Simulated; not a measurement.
Program: an electronic-structure code.

Input:

```yaml
crystal:
  periodic: [false, false, false]
  atoms:
    - { symbol: Ti, position_ang: [-0.144878, -0.011855, 0.018838] }
    - { symbol: O, position_ang: [-0.248278, -0.15349, 1.802908] }
    - { symbol: H, position_ang: [-0.812798, 0.333767, 2.420285] }
    - { symbol: F, position_ang: [1.497671, 0.127876, -0.522399] }
    - { symbol: F, position_ang: [-0.9222, 1.493035, -0.348303] }
    - { symbol: Cl, position_ang: [-1.281929, -1.574268, -1.01825] }
    - { symbol: Cl, position_ang: [1.445765, -2.665842, 1.324832] }
    - { symbol: H, position_ang: [0.815545, -1.815922, 2.074989] }
basis:
  gaussian: { orbitals: def2-SVP }
hamiltonian:
  xc: r2scan
  dispersion: d4
neb:
  order_check: false
  images: 7
  f_tol: 0.05
  max_iterations: 8
  final_atoms:
    - { symbol: Ti, position_ang: [0.37806927, -0.32939576, -0.03840956] }
    - { symbol: O, position_ang: [-0.51955747, -0.41855035, 2.05219975] }
    - { symbol: H, position_ang: [-1.37447754, -0.87584624, 2.03251498] }
    - { symbol: F, position_ang: [1.050517, -0.34001803, -1.63388769] }
    - { symbol: F, position_ang: [0.42332714, 1.37225919, 0.2755454] }
    - { symbol: Cl, position_ang: [-1.6158075, -1.19444258, -0.54362684] }
    - { symbol: Cl, position_ang: [1.95476768, -1.54849454, 0.96454424] }
    - { symbol: H, position_ang: [0.05205944, -0.93221069, 2.64401972] }
  initial_path:
    images:
      - { positions_ang: [[-0.144878, -0.011855, 0.018838], [-0.248278, -0.15349, 1.802908], [-0.812798, 0.333767, 2.420285], [1.497671, 0.127876, -0.522399], [-0.9222, 1.493035, -0.348303], [-1.281929, -1.574268, -1.01825], [1.445765, -2.665842, 1.324832], [0.815545, -1.815922, 2.074989]] }
      - { positions_ang: [[-0.10842607, -0.00646655, 0.01593829], [-0.18274716, -0.12007936, 1.92143353], [-0.83368092, 0.17604819, 2.46914228], [1.55401777, 0.09628705, -0.5448313], [-0.90423326, 1.49947263, -0.40566081], [-1.24594469, -1.65651589, -0.96380279], [1.32863007, -2.58466531, 1.19689082], [0.74128225, -1.67077976, 2.06378999]] }
      - { positions_ang: [[-0.07197414, -0.00107811, 0.01303858], [-0.11721631, -0.08666871, 2.03995906], [-0.85456385, 0.01832938, 2.51799956], [1.61036453, 0.0646981, -0.5672636], [-0.88626651, 1.50591025, -0.46301861], [-1.20996037, -1.73876378, -0.90935559], [1.21149514, -2.50348863, 1.06894964], [0.6670195, -1.52563751, 2.05259097]] }
      - { positions_ang: [[-0.03552221, 0.00431034, 0.01013887], [-0.05168547, -0.05325807, 2.15848459], [-0.87544677, -0.13938943, 2.56685683], [1.6667113, 0.03310915, -0.58969591], [-0.86829977, 1.51234788, -0.52037642], [-1.17397606, -1.82101166, -0.85490838], [1.09436021, -2.42231194, 0.94100846], [0.59275675, -1.38049527, 2.04139196]] }
      - { positions_ang: [[0.00092973, 0.00969879, 0.00723916], [0.01384538, -0.01984742, 2.27701012], [-0.89632969, -0.29710824, 2.61571411], [1.72305807, 0.0015202, -0.61212821], [-0.85033302, 1.51878551, -0.57773423], [-1.13799174, -1.90325955, -0.80046118], [0.97722528, -2.34113526, 0.81306728], [0.51849401, -1.23535302, 2.03019294]] }
      - { positions_ang: [[0.09521461, -0.07507485, -0.00417302], [-0.11950534, -0.11952316, 2.22080752], [-1.01586666, -0.44179274, 2.46991433], [1.5549228, -0.08386435, -0.86756808], [-0.53191798, 1.48215393, -0.36441432], [-1.25744568, -1.72605531, -0.73625259], [1.22161088, -2.14297508, 0.85093652], [0.40188536, -1.15956744, 2.18364964]] }
      - { positions_ang: [[0.1894995, -0.15984849, -0.0155852], [-0.25285605, -0.21919889, 2.16460493], [-1.13540362, -0.58647724, 2.32411454], [1.38678753, -0.16924891, -1.12300795], [-0.21350294, 1.44552235, -0.15109441], [-1.37689962, -1.54885106, -0.67204401], [1.46599648, -1.9448149, 0.88880576], [0.28527672, -1.08378186, 2.33710633]] }
      - { positions_ang: [[0.28378438, -0.24462212, -0.02699738], [-0.38620676, -0.31887462, 2.10840234], [-1.25494058, -0.73116174, 2.17831476], [1.21865226, -0.25463347, -1.37844782], [0.1049121, 1.40889077, 0.06222549], [-1.49635356, -1.37164682, -0.60783542], [1.71038208, -1.74665472, 0.926675], [0.16866808, -1.00799627, 2.49056303]] }
      - { positions_ang: [[0.37806927, -0.32939576, -0.03840956], [-0.51955747, -0.41855035, 2.05219975], [-1.37447754, -0.87584624, 2.03251498], [1.050517, -0.34001803, -1.63388769], [0.42332714, 1.37225919, 0.2755454], [-1.6158075, -1.19444258, -0.54362684], [1.95476768, -1.54849454, 0.96454424], [0.05205944, -0.93221069, 2.64401972]] }
  spring: -5.0
```

Run as:

```bash
$ dft run input.yaml --threads 4 --pin off --max-ram 5120MiB --backend cpu --events-out ev --progress --plain --runs-dir out
```

What happens when this is run?

The program refused the input.

```
Error: invalid value for `neb.spring`: must be finite and > 0; got -5 eV/Å²
```

The r2SCAN-D4/def2-SVP path search behind this (8 atoms in its input) lasted 0.03 s of wall time on 4 threads of Arm Neoverse V1. The host was shared with other jobs. The program was a development build.
